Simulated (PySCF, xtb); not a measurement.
C2H4FNOSi, SMILES O=C=N[SiH2]CF.

The structure is a stationary point at B3LYP-D3(BJ)/def2-SVP. This is a generated structure with no PubChem entry under its InChIKey; it may be hypothetical. The values are those of a single conformer.

Level of theory: C-PCM-ωB97X/def2-SVP in PySCF.

The values are the electrostatic part of the solvation free energy, E(continuum) − E(gas) at the gas-phase geometry, in a cavity of scaled van der Waals radii (PySCF's table); cavitation and dispersion terms are not included. In vacuum the orbital gap is 13.38 eV. The dipole moment in vacuum is 3.03 D.

| solvent | ε | ΔG(elec) (kcal/mol) | dipole (D) | gap (eV) |
|---|---|---|---|---|
| water | 78.36 | -4.2 | 3.83 | 13.44 |
| ethanol | 24.85 | -4.0 | 3.80 | 13.44 |
| cyclohexanone | 15.62 | -3.9 | 3.78 | 13.44 |

For comparison, GFN2-xTB/ALPB(water) (xtb, at the GFN2-xTB geometry, all terms of that model) gives -2.2 kcal/mol.
